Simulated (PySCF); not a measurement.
Positional isomers: quinoline boryl. Gas-phase values, no solvent. One relaxed conformer stands for each flexible species; it need not be the lowest. Strings in code marks are SMILES.

These are B3LYP-D3(BJ)/def2-TZVP // B3LYP-D3(BJ)/def2-SVP (PySCF 2.14.0) values and carry that method's errors. B3LYP has the VWN-RPA correlation part, as in Gaussian. Delta-SCF ions had no search for a lower state. Excitations are Tamm–Dancoff values on a coarser integration grid. The basis has no diffuse functions, so Rydberg states are missing or too high.

```
species                HOMO–LUMO gap (eV)  S1–T1 gap (TDA) (eV)  S1 oscillator strength  vertical ionisation energy (Delta-SCF) (eV)
---------------------  ------------------  --------------------  ----------------------  -------------------------------------------
`Bc1ccc2ccccc2n1`                    4.08                     ?                   0.001                                         8.56
`c12c(cc(cc2)B)nccc1`                   ?                     ?                   0.001                                         8.63
`c1c2cc(B)ccc2ncc1`                  4.30                     ?                   0.028                                         8.64
`Bc1cccc2cccnc12`                    4.45                  0.74                   0.000                                         8.68
`Bc1cccc2ncccc12`                    4.35                     ?                   0.001                                         8.72
`Bc1ccnc2ccccc12`                       ?                     ?                   0.001                                         8.58
`c1(cc2ccccc2nc1)B`                  4.24                  0.75                   0.000                                         8.66
```

Q: What belongs in the gaps?

A: 
- `Bc1ccc2ccccc2n1`, S1–T1 gap (TDA) (eV): 0.52
- `c12c(cc(cc2)B)nccc1`, HOMO–LUMO gap (eV): 4.27
- `c12c(cc(cc2)B)nccc1`, S1–T1 gap (TDA) (eV): 1.02
- `c1c2cc(B)ccc2ncc1`, S1–T1 gap (TDA) (eV): 1.02
- `Bc1cccc2ncccc12`, S1–T1 gap (TDA) (eV): 0.97
- `Bc1ccnc2ccccc12`, HOMO–LUMO gap (eV): 3.91
- `Bc1ccnc2ccccc12`, S1–T1 gap (TDA) (eV): 0.81
